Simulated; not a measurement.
Species: Sb. Configuration: [Kr] 4d10 5s2 5p3 (the NIST ground configuration).

Method: scalar-relativistic Kohn-Sham, MS2 meta-GGA, spin-unpolarised, spherical densities, finite nucleus; meta-GGA in the generalised Kohn-Sham scheme; Fermi nuclear charge, rms radius 4.6802 fm; computed with a radial shooting solver on a logarithmic mesh with Libxc functionals.

Energy parts (hartree):
part                        energy
total                  -6481.15966
kinetic                 6778.53646
electron-nucleus      -15674.72278
Hartree                 2584.87475
exchange-correlation    -169.84810

Orbitals (lengths in bohr, moments of r in powers of bohr; <r^-3> diverges for s and p1/2; r(max) is where P^2 peaks):
[
 {"orbital": "1s", "occ.": "2", "eigenvalue (hartree)": "-1114.843", "<r^2>": "0.001093", "<r^-3>": "-", "<r^4>": "3.122e-06", "r(max)": "0.01834"},
 {"orbital": "2s", "occ.": "2", "eigenvalue (hartree)": "-169.9018", "<r^2>": "0.01770", "<r^-3>": "-", "<r^4>": "0.0005384", "r(max)": "0.1035"},
 {"orbital": "2p", "occ.": "6", "eigenvalue (hartree)": "-152.3434", "<r^2>": "0.01401", "<r^-3>": "5032", "<r^4>": "0.0003892", "r(max)": "0.08311"},
 {"orbital": "3s", "occ.": "2", "eigenvalue (hartree)": "-33.49497", "<r^2>": "0.1242", "<r^-3>": "-", "<r^4>": "0.02351", "r(max)": "0.2993"},
 {"orbital": "3p", "occ.": "6", "eigenvalue (hartree)": "-27.73038", "<r^2>": "0.1250", "<r^-3>": "942.0", "<r^4>": "0.02496", "r(max)": "0.2932"},
 {"orbital": "3d", "occ.": "10", "eigenvalue (hartree)": "-19.00171", "<r^2>": "0.1107", "<r^-3>": "129.5", "<r^4>": "0.02255", "r(max)": "0.2447"},
 {"orbital": "4s", "occ.": "2", "eigenvalue (hartree)": "-5.57432", "<r^2>": "0.7070", "<r^-3>": "-", "<r^4>": "0.7383", "r(max)": "0.7241"},
 {"orbital": "4p", "occ.": "6", "eigenvalue (hartree)": "-3.80757", "<r^2>": "0.8274", "<r^-3>": "171.3", "<r^4>": "1.052", "r(max)": "0.7637"},
 {"orbital": "4d", "occ.": "10", "eigenvalue (hartree)": "-1.24367", "<r^2>": "1.251", "<r^-3>": "16.89", "<r^4>": "2.832", "r(max)": "0.8457"},
 {"orbital": "5s", "occ.": "2", "eigenvalue (hartree)": "-0.47119", "<r^2>": "5.762", "<r^-3>": "-", "<r^4>": "52.58", "r(max)": "1.907"},
 {"orbital": "5p", "occ.": "3", "eigenvalue (hartree)": "-0.17874", "<r^2>": "9.836", "<r^-3>": "11.61", "<r^4>": "169.1", "r(max)": "2.353"}
]

The highest occupied level is 5p at -4.864 eV. The electron density at the nucleus is 2.151e+05 e/bohr^3 (large components only). Summed over all electrons, <r^2> = 62.15 bohr^2, which gives a Langevin (diamagnetic) susceptibility term of -49.2 x 10^-6 cm^3/mol. The density falls to 0.001 e/bohr^3 at r = 4.70 bohr. For comparison, the ionisation energy in NIST's Atomic Spectra Database is 8.608 eV (measured). In exact Kohn-Sham theory the highest level is minus the ionisation energy, but local and semilocal functionals leave it too shallow, through self-interaction and a potential that decays too fast; potentials with the right tail come closer.

Beside tabulated values, note that spin-unpolarised runs miss the spin-polarisation part of the exchange energy of open shells.

Timing: the run behind this took 0.09 s of wall time on one thread (processor not recorded).
